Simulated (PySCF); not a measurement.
**29Si chemical shifts**

Method: PBE0/pcSseg-1 with gauge-including orbitals, geometry from GFN2-xTB, in PySCF 2.14 (relativity neglected, one conformer, isolated molecule, one averaged value for each set of equivalent atoms).

Shieldings were converted by a linear fit to measured shifts: 29Si: δ = 279.94 − 0.822σ (rms 8.9 ppm, 72 shifts, 25.8 ppm with the 6 outliers that the fit left out vs TMS, solution or neat liquid). A few per cent of atoms miss by over 2 rms, more outside the fitted compound classes.

**Question.** Give the 29Si shifts of `C=C[C@@H]1OC=C[Si@H]1C`, `C/C=C/[Si@@H](NC)OC(C)=O`, `CC#C[Si@H](O)N1CCCC1`.

**Answer.** 
```csv
compound,environment,δ (ppm)
C=C[C@@H]1OC=C[Si@H]1C,"silicon bonded to 3 C, H, in a 5-membered ring",-6.2
C/C=C/[Si@@H](NC)OC(C)=O,"silicon bonded to C, N, O, H",-27.3
CC#C[Si@H](O)N1CCCC1,"silicon bonded to C, N, O, H",-49.0
```

**Question.** Order these by 29Si shift, lowest first.
A. COC1=CC(C)=C[SiH2]1
B. C=C[SiH2]OC1=CCC1
C. C#CC[C@H]1CCO[SiH2]1

**Answer.** A (-48.7 ppm, silicon bonded to 2 C, 2 H, in a 5-membered ring), B (-35.0 ppm, silicon bonded to C, O, 2 H), C (-8.3 ppm, silicon bonded to C, O, 2 H, in a 5-membered ring).

Time and hardware: 6 timed runs behind this (PBE0/pcSseg-1 NMR shielding; inputs of 18 to 23 atoms) took 23 to 87 s of wall time each (median 36 s), on one thread of various AMD EPYC and Arm Neoverse processors. The hosts were shared with other jobs.
